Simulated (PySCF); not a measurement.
## EPR parameters of C7H9

C₇H₉ (doublet state).
Atom-mapped SMILES: `[CH3:1]/[CH:2]=[CH:3]/[CH:4][C:5]1=[CH:6][CH2:7]1` (hydrogens: H8, H9, H10 on C1; H11 on C2; H12 on C3; H13 on C4; H14 on C6; H15, H16 on C7)

Structure used (GFN2-xTB), in Å, numbered top down from 1:
```xyz
16
C7H9 angstrom
C      3.050    0.409    0.149
C      1.845   -0.010   -0.613
C      0.584    0.033   -0.129
C     -0.560   -0.361   -0.851
C     -1.825   -0.299   -0.325
C     -3.149   -0.472   -0.403
C     -2.635    0.072    0.882
H      3.568    1.216   -0.372
H      3.754   -0.420    0.236
H      2.784    0.751    1.147
H      2.016   -0.365   -1.621
H      0.420    0.391    0.881
H     -0.440   -0.727   -1.863
H     -4.016   -0.768   -0.937
H     -2.611   -0.562    1.764
H     -2.794    1.120    1.121
```

The hyperfine couplings belong to this conformer and change with its torsions.

Computed, not measured: PySCF, UKS B3LYP, pcH-1 on C H, non-relativistic, mean-field spin-orbit, GIAO. The structure is a single GFN2-xTB conformer in the gas phase; no vibrational or solvent corrections. A GFN2-xTB geometry isn't a minimum of the functional, and hyperfine couplings can be far from their values at a DFT geometry. No stability test was run, so a lower SCF solution isn't excluded. ⟨S²⟩ is 0.791 where a pure state has 0.75.

```
g1, g2, g3        : 2.00218, 2.00278, 2.00298
g_iso             : 2.00265
Form of g         : rhombic: the two nearest values differ by 24 % of g3 − g1
⟨S²⟩              : 0.7905 (exact 0.7500)
α and β electrons : 26, 25
Total energy      : -272.05732 Eh
Basis functions   : 265
```

Isotropic coupling and dipolar principal values T1 to T3, in MHz; ρ(0) is the spin density at the nucleus:

| atom | isotope | a_iso | T1 | T2 | T3 | Mulliken spin population | ρ(0) (bohr⁻³) |
| --- | --- | --- | --- | --- | --- | --- | --- |
| C1 | 13C | -14.7 | -1.2 | 0.4 | 0.7 | -0.03 | -0.0131 |
| C2 | 13C | 36.3 | -33.7 | -32.6 | 66.2 | 0.42 | 0.0323 |
| C3 | 13C | -35.8 | -22.6 | 9.3 | 13.3 | -0.20 | -0.0318 |
| C4 | 13C | 44.1 | -38.6 | -38.1 | 76.7 | 0.49 | 0.0392 |
| C5 | 13C | -45.7 | -28.0 | 8.7 | 19.3 | -0.22 | -0.0406 |
| C6 | 13C | 53.3 | -45.4 | -41.6 | 87.1 | 0.54 | 0.0474 |
| C7 | 13C | -11.7 | -1.9 | 0.0 | 1.8 | -0.03 | -0.0104 |
| H8 | 1H | 48.6 | -2.4 | -1.6 | 4.0 | 0.02 | 0.0109 |
| H9 | 1H | 48.4 | -2.4 | -1.6 | 4.0 | 0.02 | 0.0108 |
| H10 | 1H | 1.2 | -1.9 | -1.6 | 3.5 | 0.00 | 0.0003 |
| H11 | 1H | -25.5 | -13.2 | -1.6 | 14.8 | -0.02 | -0.0057 |
| H12 | 1H | 9.4 | -3.6 | -1.9 | 5.5 | 0.01 | 0.0021 |
| H13 | 1H | -29.9 | -14.9 | -1.9 | 16.8 | -0.02 | -0.0067 |
| H14 | 1H | -38.6 | -20.5 | -0.3 | 20.8 | -0.02 | -0.0086 |
| H15 | 1H | 38.7 | -2.2 | -1.6 | 3.8 | 0.02 | 0.0087 |
| H16 | 1H | 39.1 | -2.2 | -1.6 | 3.8 | 0.02 | 0.0087 |

The largest Mulliken spin populations are on C6 (+0.54), C4 (+0.49), C2 (+0.42) and C5 (-0.22). Three atoms exceed +0.15. The angles at C6 add up to 360.0°, so it is planar.

The SMILES `C/C=C/[CH]C1=CC1` draws the unpaired electron on C4, whose computed spin population is only +0.49.

Under fast tumbling the dipolar parts average out, and these isotropic splittings remain: 2 × 1H (H15/H16, I = 1/2, 3 lines) with 1.39 mT, 1 × 1H (H14, I = 1/2, 2 lines) with 1.38 mT, 3 × 1H (H8/H9/H10, I = 1/2, 4 lines) with 1.17 mT, 1 × 1H (H13, I = 1/2, 2 lines) with 1.07 mT, 1 × 1H (H11, I = 1/2, 2 lines) with 0.91 mT and 1 × 1H (H12, I = 1/2, 2 lines) with 0.34 mT.

Means are taken over nuclei equivalent by connectivity, which assumes that they swap fast. The three 1H nuclei of mean +32.7 MHz run from 1.2 to 48.6 MHz in the frozen geometry.

The 13C coupling of C6 (53.3 MHz) shows only in satellite lines or after enrichment, since that isotope makes up about 1.07 % of natural carbon.

Run time: the PySCF run behind this (16 atoms in its input) needed 60 s of wall time on one thread of Arm Neoverse V1, with a peak memory of 1.1 GiB. The host was shared with other jobs, which can slow a run.
